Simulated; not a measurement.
Reactions of `CB(F)F`.

Computed with an electronic-structure code on PBE0-D4/def2-TZVP structures; ΔE is electronic, products minus reactants. CCSD(T)/CBS is the MP2 limit (def2-TZVPP, def2-QZVPP) plus CCSD(T) − MP2 in def2-TZVPP, frozen cores. This one scheme is used for every species. DFT in def2-TZVPP. Elements past krypton have def2 core potentials. For Ge, Sb outer-core shells are correlated without core-valence functions, which leaves a few kJ/mol of doubt a bond. Scalar relativity is left out up to krypton. One conformer a species, not always the lowest.

| reaction | PBE-D4 (eV) |
| --- | --- |
| `CB(F)F` + CH₃SH → `CSB(F)F` + CH₄ | -0.64 |
| `CB(F)F` + `C[SiH](F)[SiH2]F` → `CB(C)F` + `F[SiH2][SiH](F)F` | 0.18 |
| `CB(F)F` + `CCOCF` → `CCOB(F)F` + `CCF` | -1.15 |
| `CB(F)F` + HCl → `FB(F)Cl` + CH₄ | -0.71 |
| `CB(F)F` + `[OH][GeH]` → `C[O][GeH]` + `FBF` | 1.07 |
| `CB(F)F` + `CC(=N)C=O` → `O=CB(F)F` + `CC(C)=N` | 0.59 |
| `CB(F)F` + `C[B-]1(O)OC(C(F)(F)F)=CC(C(F)(F)F)=[O+]1` → `C[B-]1(F)OC(C(F)(F)F)=CC(C(F)(F)F)=[O+]1` + `CB(O)F` | -0.35 |
| `CB(F)F` + `O[SiH2][SiH2][GeH3]` → `CB(F)[SiH2]O` + `F[SiH2][GeH3]` | 0.87 |
| `CB(F)F` + SiH₄ → `CB(F)[SiH3]` + H–F | 1.81 |
| `CB(F)F` + `CC[CH2][SbH2]` → `FB(F)[CH2][SbH2]` + propane | -0.16 |

(1) Give the CCSD(T)/CBS values in the same order. (Estimate.)

Largest T1 diagnostic: 0.016, for `C[O][GeH]`.

Results:

(1) Computed: -0.58, 0.11, -1.27, -0.67, 1.10, 0.55, -0.34, 0.79, 1.92, -0.14 eV.

Wall-clock times of runs on species here: PBE0-D4/def2-TZVP vibrational analysis (25 runs), 1.2 s to 4.8 min each. They ran on 2 to 4 threads of various AMD EPYC, Arm Neoverse and Intel Xeon processors (where recorded), plus one NVIDIA H100 GPU for one of the runs. Some shared hosts and GPUs; development build.
